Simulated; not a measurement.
Reactions of CH$_{5}$BFGaO, SMILES `CO[B](F)[GaH2]`.

Gas-phase electronic energies from the program, PBE0-D4/def2-TZVP geometries. CCSD(T)/CBS adds triple-zeta CCSD(T) − MP2 to the extrapolated MP2 energy (def2 sets, frozen cores). This one scheme is used for every species. For Ga outer-core shells are correlated without core-valence functions, which leaves a few kJ/mol of doubt a bond. Scalar relativity is left out up to krypton. Each species was taken in one conformer, which may not be the lowest.

| reaction | MP2/CBS(def2) (kJ/mol) | CCSD/CBS(def2) (kJ/mol) | CCSD(T)/CBS(def2) (kJ/mol) |
| --- | --- | --- | --- |
| `CO[B](F)[GaH2]` + `CC#CO` → `OC#C[CH2][GaH2]` + `COBF` | -18 | -11 | -11 |
| `CO[B](F)[GaH2]` + `O[SiH3]` → `COB(F)O[SiH3]` + `[GaH3]` | -140 | -143 | -140 |
| `CO[B](F)[GaH2]` + NH₃ → `COB(N)F` + `[GaH3]` | -112 | -113 | -109 |
| `CO[B](F)[GaH2]` + `F[CH2][AlH2]` → `F[CH2][AlH][GaH2]` + `COBF` | -44 | -48 | -47 |

Largest T1 diagnostic: 0.014, for `CO[B](F)[GaH2]`.

Wall times of runs on species here: PBE0-D4/def2-TZVP vibrational analysis (10 runs), 7.5 s to 3.4 min each. They ran on 2 to 4 threads of various AMD EPYC, Arm Neoverse and Intel Xeon processors (where recorded). Some shared hosts; development build.
